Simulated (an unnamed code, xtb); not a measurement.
CH4AlClZn: which of two structures lies lower

Structure I is `[Cl][AlH][CH2][ZnH]`, a singlet and structure II is a singlet given by its coordinates. Both are isolated molecules in the gas phase, relaxed with B3LYP/6-31G*; the shapes shown needn't be the lowest conformers.

I (Å):

```yaml
atoms:
  - { symbol: C, position_ang: [-1.5053, -1.1163, -0.3875] }
  - { symbol: Al, position_ang: [-1.1721, 0.6884, 0.1862] }
  - { symbol: Cl, position_ang: [0.8144, 1.4546, 0.0676] }
  - { symbol: Zn, position_ang: [-1.7648, -1.3457, -2.2700] }
  - { symbol: H, position_ang: [-2.2719, 1.7175, 0.6745] }
  - { symbol: H, position_ang: [-2.4003, -1.4933, 0.1285] }
  - { symbol: H, position_ang: [-0.6538, -1.7530, -0.1072] }
  - { symbol: H, position_ang: [-1.9753, -1.5191, -3.7859] }
```

II (Å):

```xyz
8

C    -2.1472   -0.2542   -0.7045
Al   -3.3450    1.3038   -0.7700
Cl   -3.5993    2.4140    1.0627
Zn   -1.8240    3.1058   -1.9344
H    -1.8475   -0.5943   -1.7033
H    -1.2419   -0.0744   -0.1148
H    -2.6829   -1.0871   -0.2264
H    -4.5442    1.4627   -1.8040
```

Close contacts (Å): C1–Al2 1.97, Al2–Cl3 2.16, Al2–Zn4 2.63, C1–H5 1.10, C1–H6 1.10, C1–H7 1.10, Al2–H8 1.59.

**Question.** Estimate which is lower in electronic energy at CCSD(T)/def2-SVP + ΔMP2/def2-TZVPP, and by roughly how much.

**Answer.** The CCSD(T)/def2-SVP + ΔMP2/def2-TZVPP calculation puts structure II lower, by 8.9 kcal/mol.

Level by level:

```
                             level      geometry  E(II) − E(I) (kcal/mol)  departure from the last row (kcal/mol)  job, with rough time for the two
                      B3LYP/6-31G*  B3LYP/6-31G*                      −1.7                                    +7.1             optimisation, 4.8 min
                       HF/def2-SVP  B3LYP/6-31G*                      −6.9                                    +2.0           part of the CCSD(T) run
                      MP2/def2-SVP  B3LYP/6-31G*                      −2.2                                    +6.6           part of the CCSD(T) run
                  CCSD(T)/def2-SVP  B3LYP/6-31G*                      −7.4                                    +1.4                      single point
CCSD(T)/def2-SVP + ΔMP2/def2-TZVPP  B3LYP/6-31G*                      −8.9                                                        single point, 99 s
```

None of the levels shown reverses the order. The largest departure from CCSD(T)/def2-SVP + ΔMP2/def2-TZVPP is that of B3LYP/6-31G*, 7.1 kcal/mol. Levels run at GFN2-xTB geometries aren't shown. The last row adds to CCSD(T) the change of the MP2 difference between the two basis sets, here −1.4 kcal/mol.

With harmonic frequencies from B3LYP/6-31G* (ideal gas, rigid rotor, one conformer each, 298.15 K, 1 atm): on the last row, ΔE + ΔZPE = −6.1 kcal/mol. A mode under 50 cm⁻¹ makes harmonic enthalpies and free energies unreliable, so none is given.

The correlated steps freeze 16 core orbitals; the last core shell of Zn is correlated, in a basis made for valence electrons. Programs: unnamed code; the last row on 1 thread of Intel(R) Xeon(R) Processor @ 2.50GHz (Skylake/Cascade Lake) on a shared host.

Cost: 14 timed runs behind this (inputs of 8 atoms), on one thread of Intel Xeon at 2.5 GHz (Skylake/Cascade Lake). The machines were shared with other jobs. The unnamed code was a development build.
